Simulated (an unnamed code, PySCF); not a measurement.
Molecule: H₂F₂, net charge 0, singlet state. SMILES: F.F
Structure (B3LYP-D3(BJ)/def2-TZVP (unnamed code) minimum search):
```xyz
4

F      0.0522    -0.1126    -1.4136
H     -0.0002    -0.2197    -0.4895
F     -0.0549     0.0342     1.2965
H      0.0239     0.9251     1.5435
```

Quantity: vertical triplet-singlet gap (E(triplet) - E(singlet); each state is the SCF solution reached for its spin), in eV. Correlated levels leave the core frozen unless marked. Open shells are spin-unrestricted. No spin-orbit coupling. Non-relativistic. CBS marks a two-point X^-3 extrapolation of the correlation energy; Hartree-Fock from the larger set. The bracket is a focal-point correction in the basis named.

RI-MP2/CBS(aug-cc-pVTZ,aug-cc-pVQZ)+[CCSD(T)-MP2]/aug-cc-pVTZ (unnamed code) gives 10.65 eV.

Task: Another calculation gave 9.62 eV. Which level was it?
A. wB97X-V/def2-TZVPD (unnamed code)
B. CAM-B3LYP/def2-TZVPD (unnamed code)
C. r2SCAN/def2-TZVPD (unnamed code)
D. M06-2X/def2-TZVPD (PySCF)

Result: C, r2SCAN/def2-TZVPD (unnamed code). The others give 10.69 (M06-2X), 10.32 (CAM-B3LYP), 10.54 (wB97X-V) eV.
